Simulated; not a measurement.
**1,2-elimination**

Start structure (SiN$_{2}$H$_{6}$O, closed shell), relaxed at PBE0-D4/def2-TZVP:

Si1  (0.120, -0.148, -0.304)
H2  (0.605, -1.355, -1.036)
O3  (-0.203, 1.007, -1.438)
H4  (-0.523, 0.688, -2.282)
N5  (1.192, 0.660, 0.738)
N6  (-1.154, -0.746, 0.655)
H7  (1.473, 0.263, 1.616)
H8  (1.840, 1.346, 0.390)
H9  (-1.674, -1.563, 0.382)
H10  (-1.676, -0.152, 1.278)
(Å)

The step: SiN₂H₆O ([NH2][SiH]([NH2])[OH]) → SiN₂H₄O ([NH2][Si]([NH2])[O]) + H₂; bonds formed: H2–H4; bonds broken: Si1–H2, O3–H4. Program: an electronic-structure code. Basis: def2-TZVPP and def2-QZVPP. Cores are frozen in the correlated methods. Extrapolation: Hartree–Fock as exp(−7.88 √X), correlation as X^−2.97. Energies below are by CCSD(T) at an estimated basis limit (MP2 extrapolated from triple and quadruple zeta, plus CCSD(T) − MP2 in triple zeta).

**Question.** What are the electronic barrier and the energy of the step, from the start structure to the end structure? (To be estimated.)

**Answer.** By the calculation: Barrier 56.63 kcal/mol; step energy 36.95 kcal/mol (uphill); reverse barrier, their difference, 19.68 kcal/mol. Barrier and step energy count from the start structure, the reverse barrier from the end structure.

The saddle point: One imaginary mode of 1218i cm⁻¹.
```csv
pair,start (Å),saddle (Å),end (Å)
H2–H4,2.65,0.96,0.75
Si1–H2,1.49,1.80,4.39
O3–H4,0.96,1.42,2.40
```

Zero-point energy (harmonic, PBE0-D4): ZPE is 47.57 kcal/mol at the start and 44.02 kcal/mol at the saddle, so the barrier goes from 56.63 to 53.07 kcal/mol.

First-order rate constant out of the start structure at 498 K by transition-state theory, with harmonic vibrational free energies alone and no tunnelling: ΔA‡ = 53.23 kcal/mol, so k = (kB T/h) exp(−ΔA‡/kB T) ≈ 10^-10 s⁻¹ (an order of magnitude at best: rotation, the number of equivalent paths and anharmonicity are left out).

T1 diagnostic: at most 0.015.

Labels in which every atom is bracketed show which atoms are joined, not bond orders.

For scale, one of the runs: CCSD(T)/def2-TZVPP, 219 basis functions, launched by `dft run in.yaml --threads 4 --pin off --events-out ev --progress --plain --max-ram 9574MiB`. Hardware: 4 CPU threads of an Arm Neoverse V1, shared host. Wall time 54 s; peak host memory 3.4 GiB.
